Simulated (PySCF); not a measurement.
## Sg⁹⁵⁺ (seaborgium, charge +95) across methods

[Ne] 3s1, 2S determinant. All numbers are calculated (PySCF 2.14, no relativity, point nucleus, in an uncontracted even-tempered set (16 s from 41 bohr⁻², ratio 2.5; 10 p from 53 bohr⁻², ratio 2.5; 4 d from 190 bohr⁻², ratio 2.7; 4 f from 280 bohr⁻², ratio 2.7)).

```
 method   E (hartree)  mean ε 2p α (eV)  mean ε 2p β (eV)  mean ε 3s α (eV)  Σ⟨r²⟩ (bohr²)   ⟨S²⟩
    LDA     -22079.50          -33144.5          -33138.4          -14481.6        0.04719  0.750
 r2SCAN     -22092.54          -33183.0          -33177.2          -14485.9        0.04720  0.750
 PBEsol     -22086.28          -33148.9          -33143.0          -14482.7        0.04718  0.750
r2SCAN0     -22092.60          -33235.7          -33229.3          -14502.0        0.04719  0.750
    UHF  -22092.30410          -33392.4          -33384.0          -14549.3        0.04718  0.750
   PBE0     -22091.62          -33213.8          -33207.1          -14501.4        0.04718  0.750
```

Problem. Estimate the same row for PBE.

Solution. E (hartree) = -22091.24; mean ε 2p α (eV) = -33153.6; mean ε 2p β (eV) = -33147.5; mean ε 3s α (eV) = -14485.2; Σ⟨r²⟩ (bohr²) = 0.04718; ⟨S²⟩ = 0.750.

A non-relativistic calculation at this Z misses sizeable relativistic shifts. Spin-orbit coupling, which splits the p, d and f shells strongly at this Z, is absent.
